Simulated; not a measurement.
The numbers below are computed, except where a source is named.
Rg I, 111 electrons, occupied as [Rn] 5f14 6d10 7s1 (a chosen configuration; the ground configuration is not known). Code: a radial shooting solver on a logarithmic mesh with Libxc functionals. Model: scalar-relativistic Kohn-Sham, BP86, spin-polarised, spherical densities, finite nucleus; open shells are filled with parallel spins first (spin-orbit coupling, left out, can overturn this in heavy ions); Fermi nuclear charge, rms radius 6.05 fm (estimated from 0.836 A^(1/3) + 0.57 fm).

Radial electron density D(r) = 4 pi r^2 rho(r):

| r (bohr) | D(r) (e/bohr) | spin D(r) |
|---|---|---|
| 0.0004509 | 27.63 | 0.00104 |
| 0.0005292 | 33.10 | 0.00124 |
| 0.000616 | 39.11 | 0.00145 |
| 0.0007229 | 46.40 | 0.00170 |
| 0.0008416 | 54.29 | 0.00197 |
| 0.0009876 | 63.68 | 0.00228 |
| 0.00115 | 73.63 | 0.00259 |
| 0.001349 | 85.16 | 0.00293 |
| 0.001571 | 96.99 | 0.00326 |
| 0.001843 | 110.2 | 0.00358 |
| 0.002146 | 123.0 | 0.00384 |
| 0.002518 | 136.4 | 0.00405 |
| 0.002932 | 148.4 | 0.00413 |
| 0.00344 | 159.5 | 0.00406 |
| 0.004005 | 167.7 | 0.00381 |
| 0.0047 | 173.2 | 0.00333 |
| 0.005471 | 174.7 | 0.00267 |
| 0.006421 | 172.2 | 0.00182 |
| 0.007475 | 166.5 | 0.000960 |
| 0.008772 | 158.3 | 0.000190 |
| 0.01021 | 150.8 | -0.000184 |
| 0.01198 | 146.2 | 0.0000627 |
| 0.01395 | 148.2 | 0.00107 |
| 0.01637 | 159.0 | 0.00292 |
| 0.01906 | 177.2 | 0.00504 |
| 0.02237 | 200.9 | 0.00685 |
| 0.02604 | 221.1 | 0.00720 |
| 0.03056 | 231.9 | 0.00537 |
| 0.03557 | 227.5 | 0.00182 |
| 0.04174 | 209.8 | -0.00202 |
| 0.0486 | 191.0 | -0.00313 |
| 0.05703 | 183.4 | 0.000272 |
| 0.06639 | 194.7 | 0.00644 |
| 0.07791 | 218.0 | 0.0107 |
| 0.0907 | 231.0 | 0.00834 |
| 0.1064 | 218.2 | 0.00143 |
| 0.1239 | 186.5 | 0.0000207 |
| 0.1454 | 159.5 | 0.00973 |
| 0.1693 | 159.4 | 0.0196 |
| 0.1986 | 175.6 | 0.0136 |
| 0.2313 | 176.3 | -0.00259 |
| 0.2714 | 145.2 | 0.000551 |
| 0.3159 | 103.0 | 0.0308 |
| 0.3708 | 75.57 | 0.0472 |
| 0.4316 | 71.94 | 0.0147 |
| 0.5065 | 74.26 | -0.0216 |
| 0.5897 | 67.72 | 0.0142 |
| 0.692 | 52.68 | 0.0985 |
| 0.8056 | 38.72 | 0.114 |
| 0.9453 | 28.55 | 0.0236 |
| 1.101 | 22.09 | -0.0618 |
| 1.291 | 16.68 | -0.0125 |
| 1.503 | 12.24 | 0.177 |
| 1.764 | 8.403 | 0.409 |
| 2.054 | 5.623 | 0.538 |
| 2.41 | 3.483 | 0.526 |
| 2.806 | 2.051 | 0.412 |
| 3.293 | 1.057 | 0.258 |
| 3.834 | 0.4965 | 0.136 |
| 4.499 | 0.1905 | 0.0554 |
| 5.237 | 0.06409 | 0.0188 |
| 6.146 | 0.01661 | 0.00464 |
| 7.155 | 0.003756 | 0.000947 |
| 8.396 | 0.0006126 | 0.000128 |

D(r) has 5 maxima, at r = 0.00538, 0.0315, 0.0914, 0.215, 0.498 bohr, and minima at 0.0125, 0.0561, 0.156, 0.411 bohr, inside which lie 1.78, 10.53, 30.22, 62.73 electrons.

Time and hardware: the calculation behind this took 0.5 s of wall time on one thread of Arm Neoverse N1. The host was shared with other jobs.
